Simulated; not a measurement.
Reactions of ClF$_{2}$GeH$_{3}$Si, SMILES `F[Si](F)(Cl)[GeH3]`.

Program: an electronic-structure code. Geometries: PBE0-D4/def2-TZVP. ΔE: electronic, gas phase. CCSD(T)/CBS adds triple-zeta CCSD(T) − MP2 to the extrapolated MP2 energy (def2 sets, frozen cores). This one scheme is used for every species. Functionals use def2-TZVPP. For As, Ge outer-core shells are correlated without core-valence functions, which leaves a few kJ/mol of doubt a bond. Scalar relativity is left out up to krypton. One conformer a species, not always the lowest.

```
                                                                         reaction  ωB97M-V (eV)  ωB97X-V (eV)  HF/CBS(def2) (eV)  CCSD/CBS(def2) (eV)  CCSD(T)/CBS(def2) (eV)
    `F[Si](F)(Cl)[GeH3]` + `[OH][GeH2][F]` → `[F][GeH2][O][GeH3]` + `F[SiH](F)Cl`         -0.23         -0.25              -0.55                -0.27                   -0.25
                `F[Si](F)(Cl)[GeH3]` + `O[AsH2]` → `O[AsH][GeH3]` + `F[SiH](F)Cl`         -0.24         -0.21              -0.31                -0.25                   -0.25
                  `F[Si](F)(Cl)[GeH3]` + `NC=O` → `O=C[NH][GeH3]` + `F[SiH](F)Cl`         -0.05         -0.05              -0.24                -0.09                   -0.09
   `F[Si](F)(Cl)[GeH3]` + `CCN[SiH2]Cl` → `CC[N]([GeH3])[SiH2]Cl` + `F[SiH](F)Cl`          0.04          0.04              -0.03                -0.01                   -0.03
              `F[Si](F)(Cl)[GeH3]` + `S[SiH2]Cl` → `F[Si](F)(Cl)S[SiH2]Cl` + GeH₄         -0.55         -0.52              -0.50                -0.50                   -0.52
                   `F[Si](F)(Cl)[GeH3]` + ethanol → `CC[O][GeH3]` + `F[SiH](F)Cl`         -0.14         -0.15              -0.39                -0.16                   -0.15
    `F[Si](F)(Cl)[GeH3]` + `N[SiH](F)Cl` → `F[SiH](Cl)[NH][GeH3]` + `F[SiH](F)Cl`          0.00          0.00              -0.21                -0.04                   -0.03
`F[Si](F)(Cl)[GeH3]` + `[AlH2][SiH2]Cl` → `F[Si](F)(Cl)[SiH2]Cl` + `[AlH2][GeH3]`         -0.06         -0.05              -0.06                -0.06                   -0.06
```

Largest T1 diagnostic: 0.016, for `NC=O`.

Wall times of runs on species here (5 to 16 atoms): PBE0-D4/def2-TZVPP single point (20 runs), 0.3 to 13 s each on 2 to 4 threads, plus one NVIDIA H100 GPU for 2 of the runs; B97M-V/def2-TZVPP single point (17 runs), 0.85 to 13 s each on 2 to 4 threads, plus one NVIDIA H100 GPU for one of the runs; PBE0-D4/def2-TZVP relaxation (20 runs), 1.9 to 86 s each on 2 to 4 threads, plus one NVIDIA H100 GPU for 2 of the runs; PBE0-D4/def2-TZVP vibrational analysis (17 runs), 7 s to 3 min each on 2 to 4 threads, plus one NVIDIA H100 GPU for one of the runs. They ran on various AMD EPYC, Arm Neoverse and Intel Xeon processors (where recorded). Some hosts and some GPUs were shared, and the program was a development build.
